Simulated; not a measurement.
Reactions of `N[SiH](O)[Si](N)(F)F`.

Gas-phase electronic energies from the program, PBE0-D4/def2-TZVP geometries. CCSD(T)/CBS adds triple-zeta CCSD(T) − MP2 to the extrapolated MP2 energy (def2 sets, frozen cores). This one scheme is used for every species. DFT in def2-TZVPP. One conformer a species, not always the lowest.

```csv
reaction,CCSD(T)/CBS(def2) (eV)
`N[SiH](O)[Si](N)(F)F` + H–F → `N[SiH](O)F` + `N[SiH](F)F`,-1.89
`N[SiH](O)[Si](N)(F)F` + `N[SiH2]O[Si](N)(O)O` → `N[SiH2]O[Si](N)(F)F` + `N[SiH](O)[Si](N)(O)O`,?
`N[SiH](O)[Si](N)(F)F` + `CCC(C)O` → `N[SiH2][Si](N)(F)F` + `CC(O)CCO`,1.90
`N[SiH](O)[Si](N)(F)F` + `N[SiH2]S[SiH](N)F` → `N[Si@H](F)S[Si@@H](N)O` + `N[SiH2][Si](N)(F)F`,-0.10
`N[SiH](O)[Si](N)(F)F` + `N[SiH](O)F` → `N[Si@H](F)O[Si@@H](N)O` + `N[SiH](F)F`,-1.66
`N[SiH](O)[Si](N)(F)F` + `NCN` → `N[Si](N)(F)F` + `NC[SiH](N)O`,?
`N[SiH](O)[Si](N)(F)F` + `N[SiH2]S` → `N[SiH2]S[SiH](N)O` + `N[SiH](F)F`,-1.17
`N[SiH](O)[Si](N)(F)F` + `[SiH3]S` → `N[SiH](O)S[SiH3]` + `N[SiH](F)F`,-1.01
`N[SiH](O)[Si](N)(F)F` + `N[SiH2]S[SiH3]` → `N[Si](F)(F)[SiH3]` + `N[SiH2]S[SiH](N)O`,?
```

(1) Fill in the missing values. (Best estimate.)

Largest T1 diagnostic: 0.012, for `N[Si](F)(F)[SiH3]`.

## Answers

(1) The program gave: `N[SiH](O)[Si](N)(F)F` + `N[SiH2]O[Si](N)(O)O` → `N[SiH2]O[Si](N)(F)F` + `N[SiH](O)[Si](N)(O)O`: -0.04 eV; `N[SiH](O)[Si](N)(F)F` + `NCN` → `N[Si](N)(F)F` + `NC[SiH](N)O`: -1.61 eV; `N[SiH](O)[Si](N)(F)F` + `N[SiH2]S[SiH3]` → `N[Si](F)(F)[SiH3]` + `N[SiH2]S[SiH](N)O`: -0.38 eV.

Wall times of runs on species here (2 to 16 atoms): PBE0-D4/def2-TZVPP single point (22 runs), 0.15 to 15 s each on 2 to 4 threads, plus one NVIDIA H100 GPU for 10 of the runs; PBE0-D4/def2-TZVP vibrational analysis (10 runs), 1.2 s to 6.4 min each on 2 to 4 threads. They ran on various AMD EPYC, Arm Neoverse and Intel Xeon processors (where recorded). Some hosts and some GPUs were shared, so the times are rough. The program was a development build.
